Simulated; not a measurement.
The numbers below are computed, except where a source is named.
W XLIX, 26 electrons, occupied as [Ar] 3d8.

Level of theory: scalar-relativistic Kohn-Sham, SCAN, spin-polarised, spherical densities, finite nucleus; open shells are filled with parallel spins first (spin-orbit coupling, left out, can overturn this in heavy ions); meta-GGA in the generalised Kohn-Sham scheme; Fermi nuclear charge, rms radius 5.3658 fm (a radial shooting solver on a logarithmic mesh with Libxc functionals).

Energy parts (hartree):
part                       energy
total                 -14352.2917
kinetic                15965.2560
electron-nucleus      -32547.4521
Hartree                 2455.0516
exchange-correlation    -225.1472

Orbitals (lengths in bohr, moments of r in powers of bohr; <r^-3> diverges for s and p1/2):
orbital	occ.	eigenvalue (hartree)	<r^-3>	<1/r>	<r^2>
1s up	1	-2655.251	-	87.06	0.0004630
1s down	1	-2655.237	-	87.06	0.0004630
2s up	1	-539.1237	-	20.44	0.007067
2s down	1	-538.7975	-	20.45	0.007062
2p up	3	-483.8404	19890	18.51	0.005841
2p down	3	-483.5579	19910	18.51	0.005835
3s up	1	-192.0540	-	7.817	0.04333
3s down	1	-191.5744	-	7.804	0.04343
3p up	3	-175.4498	4792	7.244	0.04334
3p down	3	-174.9707	4775	7.232	0.04345
3d up	5	-157.6496	622.9	6.845	0.03501
3d down	3	-157.0858	621.8	6.838	0.03512

The highest occupied level is 3d down at -4274.5 eV. The spin density at the nucleus is -12.79 e/bohr^3 (1s -8.94, 2s -76.35, 3s 72.50).

Empty levels of this run are not shown, since the potential may be unsettled where no density lies.

The calculation behind this took 0.13 s on one thread (processor not recorded).
